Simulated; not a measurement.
```yaml
crystal:
  periodic: [false, false, false]
  atoms:
    - {symbol: Ga, position_ang: [-1.213729, -2.689857, -0.443921]}
    - {symbol: Ga, position_ang: [0.404086, 2.793007, 0.233288]}
    - {symbol: Ga, position_ang: [-1.105668, 0.135590, 0.217517]}
    - {symbol: Ga, position_ang: [1.948595, 0.545471, -0.521522]}
    - {symbol: As, position_ang: [-1.803552, 2.416104, 0.702076]}
    - {symbol: As, position_ang: [1.071196, -1.292308, 0.801887]}
    - {symbol: As, position_ang: [0.971678, -3.477887, -0.224831]}
    - {symbol: As, position_ang: [-2.981722, -1.192179, -0.479556]}
    - {symbol: As, position_ang: [2.709107, 2.762058, -0.284938]}
basis:
  gaussian: {orbitals: def2-TZVPD, initial_orbitals: start.molden}
total_charge: -1
hamiltonian: {xc: pbe0, dispersion: d4}
scf: {omitted_lower_state_checks: [starts]}
output: {orbitals: {seedname: orbitals}}
```

The file start.molden holds the orbitals of an earlier run on this structure, at another level or in another basis.

```sh
$ dft run in.yaml --threads 4 --pin off --events-out ev --progress --plain --max-ram 6963MiB
```

Does this run fit into the memory that it is given?

No. It has 486 basis functions, and the program plans for 9 GiB where 7 GiB are given.

Timing: the PBE0-D4/def2-TZVPD single point behind this (9 atoms in its input) lasted 25 s of wall time on 4 threads of Intel Xeon at 2.5 GHz. The host was shared, and the program was a development build.
